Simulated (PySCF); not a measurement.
[Mo(NCH)4]3+ holds Mo(III), d3, at total charge +3. The structure is a model geometry with rigid ligands and bond lengths from ionic radii, not a minimum; coordination tetrahedral, point group Td, metal–donor distances 1.99 Å.

The d shell alone is too small an active space for [Mo(NCH)4]3+ (an active orbital has only 0.69 squared overlap with the free ion's shell): its levels, fitted parameters, g values and moments show what this model gives and aren't sound predictions.

```
13

Mo    0.000    0.000    0.000
N     1.149    1.149    1.149
C     1.813    1.813    1.813
H     2.436    2.436    2.436
N    -1.149   -1.149    1.149
C    -1.813   -1.813    1.813
H    -2.436   -2.436    2.436
N    -1.149    1.149   -1.149
C    -1.813    1.813   -1.813
H    -2.436    2.436   -2.436
N     1.149   -1.149   -1.149
C     1.813   -1.813   -1.813
H     2.436   -2.436   -2.436
```

Method (PySCF 2.14, density fitting): CASSCF(3,5) with orbitals averaged over all microstates of the shell, strongly contracted NEVPT2 on the averaged canonical orbitals; basis x2c-TZVPall on the metal, x2c-SVPall elsewhere; spin-free X2C; gas phase; spin-orbit coupling by state interaction with the mean-field operator over all roots.

**Question.** Which term lies lowest, and with what spin?

**Answer.** 2E (S = 1/2, orbital degeneracy 2), with 3.0 electrons in the lower (e-type) set and 0.1 in the upper (t2-type) set, by NEVPT2.

**Question.** List the excited states of the same spin.

**Answer.** By NEVPT2, the lowest six: 2T1 at 12785 cm⁻¹ (782 nm); 2T2 at 14239 cm⁻¹ (702 nm); 2T1 at 16485 cm⁻¹ (607 nm); 2T2 at 24188 cm⁻¹ (413 nm); 2A1 at 24948 cm⁻¹ (401 nm); 2E at 27641 cm⁻¹ (362 nm). The strongest, at 16485 cm⁻¹, has f = 1.2e-02.

**Question.** Which is the lowest state of another spin?

**Answer.** 4T1 at 4015 cm⁻¹ by NEVPT2; CASSCF alone puts it at 1764 cm⁻¹ above the same ground state.

**Question.** Give the fitted ligand-field and repulsion parameters.

**Answer.** At CASSCF level (the NEVPT2 levels don't fit a ligand-field model well): orbital energies 0, 0, 14058, 14058, 14058 cm⁻¹; 10Dq = 14058 cm⁻¹; B = 547 cm⁻¹; C = 2623 cm⁻¹; B over its free-ion value at the same level 0.671; the fit misses the states by 740 cm⁻¹ rms, so splittings below that are unsure; ζ = 567 cm⁻¹ (free ion 788).

**Question.** What are the magnetic parameters?

**Answer.** The ground state is orbitally degenerate (an E term, whose orbital moment is quenched to first order), so no simple spin Hamiltonian is given. The lowest spin-orbit level is 4-fold; the next lies at 3972.2 cm⁻¹. μeff is 1.77 μB at 300 K and 1.67 μB at 10 K; the spin-only value is 1.73 μB.

The geometry is a model, and the complex may not exist in this form. The ground state is orbitally degenerate in this regular structure, which would distort (Jahn–Teller), so its moment is that of the undistorted model. NEVPT2 on the d shell alone tends to put d–d bands too high for such charged or covalently bound ions.

The job took 28 s on one thread of Arm Neoverse V1 (shared host), with 195 basis functions and a peak of 0.54 GiB, launched as `OMP_NUM_THREADS=1 python lf_run.py task.json out`.
